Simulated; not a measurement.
Neutral oxygen, configuration [He] 2s2 2p4.

All-electron calculation, scalar-relativistic Kohn-Sham, SCAN, spin-polarised, spherical densities, finite nucleus; open shells are filled with parallel spins first; meta-GGA in the generalised Kohn-Sham scheme; Fermi nuclear charge, rms radius 2.6991 fm. Program: a radial shooting solver on a logarithmic mesh with Libxc functionals.

Energy parts (hartree):
| part | energy |
|---|---|
| total | -75.10090 |
| kinetic | 75.00474 |
| electron-nucleus | -178.28333 |
| Hartree | 36.58181 |
| exchange-correlation | -8.40411 |

Orbitals (lengths in bohr, moments of r in powers of bohr; <r^-3> diverges for s and p1/2):
orbital,occ.,eigenvalue (hartree),<r>,<1/r>,<r^-3>
1s up,1,-19.12784,0.1996,7.631,-
1s down,1,-19.06605,0.1988,7.651,-
2s up,1,-0.99464,1.122,1.301,-
2s down,1,-0.83763,1.165,1.250,-
2p up,3,-0.40325,1.212,1.135,5.348
2p down,1,-0.24901,1.355,1.048,4.597

The highest occupied level is 2p down at -6.776 eV. The electron density at the nucleus is 321 e/bohr^3 (large components only).

Timing: the run behind this took 0.12 s of wall time on one thread (processor not recorded).
